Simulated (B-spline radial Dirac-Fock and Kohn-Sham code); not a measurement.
# Compton profile of Hs⁷²⁺

System: Hs⁷²⁺, [Ar] 3d10 4s2 4p6 (predicted ground configuration).

Input of the calculation (task.json; shells as n, l, electrons):

```json
{"items": [{
  "Z": 108,
  "q": 72,
  "cfg": [[1, 0, 2], [2, 0, 2], [2, 1, 6], [3, 0, 2], [3, 1, 6], [3, 2, 10], [4, 0, 2], [4, 1, 6]],
  "A": 269,
  "rrms": 5.9666,
  "do": ["scatter"],
  "s": [0.0, 0.08, 0.1, 0.11, 0.13, 0.16, 0.18, 0.21, 0.25, 0.29, 0.33, 0.39, 0.45, 0.53, 0.62, 0.72, 0.83, 0.97, 1.13, 1.32, 1.54, 1.79, 2.08],
  "pz": [0, 0.1, 0.14, 0.21, 0.29, 0.42, 0.6, 0.86, 1.2, 1.8, 2.5, 3.6, 5.2, 7.5, 11.0, 15.0, 22.0, 31.0, 45.0, 64.0, 92.0],
  "hv_scatter": [5000, 8047.8, 10000, 30000, 100000, 200000, 500000, 1000000]
}]}
```

Launch: `python xray_run.py task.json out`

Calculated with an atomic code on a B-spline grid, using the impulse approximation on Dirac-Fock densities. pz is in atomic units of momentum; subshell profiles are per electron, for a selection of subshells; open shells are spread over both j values by their weights.

```
  pz   J total   J 2s1/2   J 2p3/2   J 4s1/2   J 4p3/2
   0     1.040    0.0205    0.0126    0.0759    0.0532
 0.6     1.037    0.0205    0.0126    0.0750    0.0532
0.86     1.035    0.0205    0.0126    0.0740    0.0532
 1.2     1.031    0.0205    0.0126    0.0723    0.0531
 1.8     1.019    0.0204    0.0126    0.0680    0.0529
 2.5     1.000    0.0203    0.0126    0.0614    0.0523
 3.6    0.9574    0.0201    0.0126    0.0491    0.0501
 5.2    0.8704    0.0195    0.0126    0.0314    0.0429
 7.5    0.7228    0.0185    0.0125    0.0152    0.0272
  11    0.5433    0.0165    0.0124    0.0103   0.00937
  15    0.4243    0.0138    0.0120   0.00868   0.00583
  22    0.2617   0.00893    0.0105   0.00213   0.00361
  31    0.1342   0.00426   0.00780   0.00113  0.000671
  45   0.05819   0.00113   0.00396  0.000501  0.000438
  64   0.02373  0.000470   0.00133  6.40e-05  0.000207
  92  0.009208  0.000434  0.000277  3.35e-05  4.36e-05
```

J(0) = 1.040. The 4p3/2 subshell gives the largest part, 20 %.

Mean momentum ⟨p⟩ by subshell (a.u.): 1s1/2 159, 2s1/2 56.2, 2p1/2 71.8, 2p3/2 50.2, 3s1/2 27.2, 3p1/2 32.1, 3p3/2 25.9, 3d3/2 30.8, 3d5/2 29.3, 4s1/2 16.4, 4p1/2 18.4, 4p3/2 16.1.
